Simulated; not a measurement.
Md XIV, 88 electrons, occupied as [Hg] 5f6 6p2.

Method: scalar-relativistic Kohn-Sham, PBEsol, spin-polarised, spherical densities, finite nucleus; open shells are filled with parallel spins first (spin-orbit coupling, left out, can overturn this in heavy ions); Fermi nuclear charge, rms radius 5.89 fm (estimated from 0.836 A^(1/3) + 0.57 fm); computed with a radial shooting solver on a logarithmic mesh with Libxc functionals.

Energy parts (hartree):
| part | energy |
|---|---|
| total | -35551.0107 |
| kinetic | 43686.9726 |
| electron-nucleus | -90940.3153 |
| Hartree | 12245.4566 |
| exchange-correlation | -543.1245 |

Orbitals (lengths in bohr, moments of r in powers of bohr; r(max) is where P^2 peaks):
orbital,occ.,eigenvalue (hartree),r(max),<r^2>,<1/r>
1s up,1,-5380.619,0.006778,0.0001989,146.7
1s down,1,-5380.613,0.006778,0.0001989,146.7
2s up,1,-1051.460,0.04156,0.002932,34.65
2s down,1,-1051.454,0.04156,0.002932,34.65
2p up,3,-843.2030,0.03660,0.002775,27.27
2p down,3,-843.1956,0.03660,0.002775,27.27
3s up,1,-279.9688,0.1185,0.01884,12.64
3s down,1,-279.9176,0.1185,0.01883,12.64
3p up,3,-223.3579,0.1237,0.02106,10.60
3p down,3,-223.3033,0.1237,0.02106,10.60
3d up,5,-181.1175,0.1016,0.01770,9.711
3d down,5,-181.0729,0.1016,0.01770,9.712
4s up,1,-81.65590,0.2626,0.08515,5.546
4s down,1,-81.61888,0.2626,0.08516,5.544
4p up,3,-63.21828,0.2854,0.1023,4.743
4p down,3,-63.18480,0.2854,0.1022,4.743
4d up,5,-47.12341,0.2877,0.1104,4.277
4d down,5,-47.08595,0.2878,0.1103,4.277
4f up,7,-30.97295,0.2453,0.1036,3.939
4f down,7,-30.91982,0.2454,0.1035,3.940
5s up,1,-25.72537,0.5321,0.3416,2.588
5s down,1,-25.57135,0.5313,0.3401,2.596
5p up,3,-19.71783,0.5956,0.4369,2.205
5p down,3,-19.53148,0.5945,0.4344,2.213
5d up,5,-14.05228,0.6587,0.5629,1.888
5d down,5,-13.83963,0.6568,0.5587,1.897
6s up,1,-10.20699,1.049,1.300,1.251
6s down,1,-9.95118,1.048,1.307,1.248
5f up,6,-8.64046,0.7534,0.8282,1.509
5f down,0,-8.40171,0.7491,0.8238,1.517
6p up,2,-8.29687,1.202,1.703,1.071
6p down,0,-8.05947,1.205,1.731,1.061
6d up,0,-6.37497,1.405,2.340,0.9074
6d down,0,-6.18092,1.418,2.408,0.8896
7s up,0,-5.44875,1.905,3.922,0.7142
7s down,0,-5.33115,1.920,3.998,0.7057

The highest occupied level is 6p up at -225.77 eV. The configuration is held as typed, so some empty levels lie below it. The spin density at the nucleus is -136.4 e/bohr^3 (1s -11.1, 2s -4.6, 3s -43.5, 4s 40.3, 5s -138.2, 6s 20.7).

Timing: the calculation behind this took 0.33 s of wall time on one thread (processor not recorded).
